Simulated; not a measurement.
## Calibrating SPW92/def2-TZVPP on B-containing molecules

The atomisation energy (no zero-point term) in kJ/mol of 8 B-containing molecules: x at SPW92/def2-TZVPP, y at CCSD(T)/CBS estimate. Shapes, held fixed at every level: PBE0-D4/def2-TZVP. Flexible molecules stand in one conformer, not always the lowest. Programs: an electronic-structure code.

| molecule | x (kJ/mol) | y (kJ/mol) |
| --- | --- | --- |
| B3H3O3 (SMILES B1OBOBO1) | 5040 | 4365 |
| BH(CH3)2(SH2) | 5116 | 4529 |
| C2H9BO (SMILES [BH3-][O+](C)C) | 5234 | 4611 |
| BH(CH3)2(OH2) | 5369 | ? |
| BH(CH3)2(PH3) | 5407 | 4796 |
| C2H10BN (SMILES [BH3-][NH+](C)C) | 5640 | 4984 |
| C2H8B2F2 (SMILES C[BH-]1[F+][BH-](C)[F+]1) | 6192 | 5437 |
| C4H12B2Cl2 (SMILES C[B-]1(C)[Cl+][B-](C)(C)[Cl+]1) | 8667 | 7631 |

Task: Fit y = c + s·x to the known rows and predict y for BH(CH3)2(OH2).

Result: 
1. Means of the 7 rows: x = 5899.43, y = 5193.3.
2. Σ(Δx)² = 9850012, Σ(Δx·Δy) = 8687524, so the slope is 8687524/9850012 = 0.88198.
3. Intercept: 5193.3 − (0.88198) × 5899.43 = -9.9. The largest residual of the fit is 70.
4. BH(CH3)2(OH2): -9.9 + 0.88198 × 5369 = 4725 kJ/mol.

CCSD(T)/CBS estimate gives 4749 kJ/mol, so the prediction is off by -24 kJ/mol, within the largest residual. Uncorrected, SPW92/def2-TZVPP misses BH(CH3)2(OH2) by +620 kJ/mol, and the other rows by 706 on average. The line removes about 95 % of this miss. C4H12B2Cl2 lies far out in x and weighs most in the slope. Left out in turn, the other rows are missed by 36 kJ/mol on average, so much of the error is systematic among these molecules. The CBS estimate extrapolates MP2 from def2-TZVPP and def2-QZVPP and adds CCSD(T) − MP2 in the triple-zeta set, cores frozen.

Timing: 24 timed runs behind this (inputs of 9 to 20 atoms) took 0.9 s to 3 min of wall time each (median 14 s), on 2 to 4 threads of various AMD EPYC, Arm Neoverse and Intel Xeon processors (where recorded), plus one NVIDIA H100 GPU for 8 of the runs. Some hosts and some GPUs were shared with other jobs. The program was a development build.
